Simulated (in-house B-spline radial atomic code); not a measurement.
## Ionising the astatine ion At²⁺ with different functionals

Computed with a B-spline radial code for spherical atoms: scalar-relativistic (spin-free X2C) Hamiltonian, Fermi nucleus of rms radius 5.53912 fm, spin-polarised at highest spin, spherical fractional occupations for the functionals, the average over the highest-spin determinants for Hartree-Fock. The ionisation energy is the difference of two self-consistent energies, [Xe] 4f14 5d10 6s2 6p3 → [Xe] 4f14 5d10 6s2 6p2, without Breit or QED terms; ε is the level of the shell that loses the electron (its least bound occupied spin orbital). There is no spin-orbit coupling in this Hamiltonian.

Hybrids are left out here: with spherical fractional occupations of an open shell their exact exchange keeps a self-interaction that integer-occupation calculations don't have.

```json
{"method": "Hartree-Fock", "rung": "Hartree-Fock", "ΔSCF (eV)": "28.33", "-ε(6p) (eV)": "28.67"}
{"method": "LDA VWN5", "rung": "LDA", "ΔSCF (eV)": "28.75", "-ε(6p) (eV)": "24.19"}
{"method": "LDA PW92", "rung": "LDA", "ΔSCF (eV)": "28.74", "-ε(6p) (eV)": "24.18"}
{"method": "LDA exchange-only", "rung": "LDA", "ΔSCF (eV)": "27.73", "-ε(6p) (eV)": "23.22"}
{"method": "PBE", "rung": "GGA", "ΔSCF (eV)": "28.59", "-ε(6p) (eV)": "24.07"}
{"method": "PBEsol", "rung": "GGA", "ΔSCF (eV)": "28.64", "-ε(6p) (eV)": "24.12"}
{"method": "BLYP", "rung": "GGA", "ΔSCF (eV)": "?", "-ε(6p) (eV)": "?"}
{"method": "RPBE", "rung": "GGA", "ΔSCF (eV)": "28.55", "-ε(6p) (eV)": "24.05"}
{"method": "PW91", "rung": "GGA", "ΔSCF (eV)": "28.65", "-ε(6p) (eV)": "24.13"}
{"method": "BP86", "rung": "GGA", "ΔSCF (eV)": "28.69", "-ε(6p) (eV)": "24.15"}
{"method": "AM05", "rung": "GGA", "ΔSCF (eV)": "28.61", "-ε(6p) (eV)": "24.08"}
{"method": "OLYP", "rung": "GGA", "ΔSCF (eV)": "28.52", "-ε(6p) (eV)": "23.99"}
{"method": "TPSS", "rung": "meta-GGA", "ΔSCF (eV)": "?", "-ε(6p) (eV)": "?"}
{"method": "SCAN", "rung": "meta-GGA", "ΔSCF (eV)": "29.10", "-ε(6p) (eV)": "24.64"}
{"method": "r2SCAN", "rung": "meta-GGA", "ΔSCF (eV)": "29.03", "-ε(6p) (eV)": "24.58"}
{"method": "revTPSS", "rung": "meta-GGA", "ΔSCF (eV)": "28.67", "-ε(6p) (eV)": "24.20"}
```

What does TPSS give?

ΔSCF 28.63 eV, and -ε(6p) = 24.15 eV.

What does BLYP give?

ΔSCF 28.31 eV, and -ε(6p) = 23.75 eV.

How do they compare with the NIST value?

NIST lists 26.58 eV ± 0.05 (semi-empirical, ground level to ground level). Errors run from +1.15 to +2.52 eV. The correlated functionals all miss on the same side by more than they spread, so the cause is common to them (spin-orbit coupling, Breit-QED terms, multiplet and fine-structure energies, or a listed next ion that isn't the cheapest removal here) and closeness doesn't rank the functionals. Hartree-Fock also lacks correlation.

Cost: 16 timed runs behind this took 0.35 to 0.61 s of wall time each (median 0.4 s), on one thread (processor not recorded).
